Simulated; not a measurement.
Reactions of BrH$_{5}$Si$_{2}$ (`[SiH3][SiH2]Br`).

Isolated molecules relaxed with PBE0-D4/def2-TZVP; ΔE leaves out vibrations. CCSD(T)/CBS is the MP2 limit (def2-TZVPP, def2-QZVPP) plus CCSD(T) − MP2 in def2-TZVPP, frozen cores. This one scheme is used for every species. Functionals use def2-TZVPP. def2 core potentials past Kr. For Br, Ge, Sn, Te outer-core shells are correlated without core-valence functions, which leaves a few kJ/mol of doubt a bond. Scalar relativity is left out up to krypton. Each species was taken in one conformer, which may not be the lowest.

```
                                                                                                 reaction  CCSD(T)/CBS(def2) (kJ/mol)
                                  `[SiH3][SiH2]Br` + `S=C[CH2][GeH3]` → `[SiH3][SiH2]CC=S` + `[GeH3][Br]`                           6
                                                     `[SiH3][SiH2]Br` + `O=CO` → `O=CO[SiH2][SiH3]` + HBr                           ?
                                      `[SiH3][SiH2]Br` + `BB[O][AlH2]` → `[AlH2][O]B[SiH2][SiH3]` + `BBr`                          -9
`[SiH3][SiH2]Br` + `[SiH3][SiH2][GeH2][SiH2][SiH3]` → `[SiH3][SiH2][SiH2][GeH2][SiH2][SiH3]` + `[SiH3]Br`                           ?
                             `[SiH3][SiH2]Br` + `C[NH][SnH2][CH]=O` → `O=C[SiH2]Br` + `C[NH][SnH2][SiH3]`                         -31
                                            `[SiH3][SiH2]Br` + `CCC[TeH]` → `[SiH3][SiH2][TeH]` + `CCCBr`                          41
                          `[SiH3][SiH2]Br` + `C[SiH](Cl)[SiH2]O` → `O[SiH2][SiH]([SiH3])Cl` + `C[SiH2]Br`                           ?
                                                  `[SiH3][SiH2]Br` + `N[SiH3]` → `[SiH3]N[SiH2]Br` + SiH₄                         -72
                                                        `[SiH3][SiH2]Br` + CH₃SH → `CS[SiH2][SiH3]` + HBr                          35
                                            `[SiH3][SiH2]Br` + `C=C=C(O)F` → `O[SiH2][SiH2]Br` + `C=C=CF`                        -142
```

Problem. Fill in the missing values. (Best estimate.)

Solution. Computed: `[SiH3][SiH2]Br` + `O=CO` → `O=CO[SiH2][SiH3]` + HBr: +15.7 kJ/mol; `[SiH3][SiH2]Br` + `[SiH3][SiH2][GeH2][SiH2][SiH3]` → `[SiH3][SiH2][SiH2][GeH2][SiH2][SiH3]` + `[SiH3]Br`: -8.6 kJ/mol; `[SiH3][SiH2]Br` + `C[SiH](Cl)[SiH2]O` → `O[SiH2][SiH]([SiH3])Cl` + `C[SiH2]Br`: -5.0 kJ/mol.

Largest T1 diagnostic: 0.016, for `O=CO`.

Wall-clock times of runs on species here (2 to 20 atoms): PBE0-D4/def2-TZVPP single point (30 runs), 0.35 to 7 s each on 2 to 4 threads, plus one NVIDIA H100 GPU for 2 of the runs; MP2/def2-QZVPP single point (23 runs), 4.4 to 61 s each on 2 to 4 threads, plus one NVIDIA H100 GPU for 2 of the runs; CCSD(T)/def2-QZVPP single point (7 runs), 6.5 s to 8 min each on 2 to 4 threads; CCSD(T)/def2-TZVPP single point (30 runs), 0.89 s to 12 min each on 2 to 4 threads, plus one NVIDIA H100 GPU for 2 of the runs. They ran on various AMD EPYC, Arm Neoverse and Intel Xeon processors (where recorded). Some hosts and some GPUs were shared with other jobs. The program was a development build.
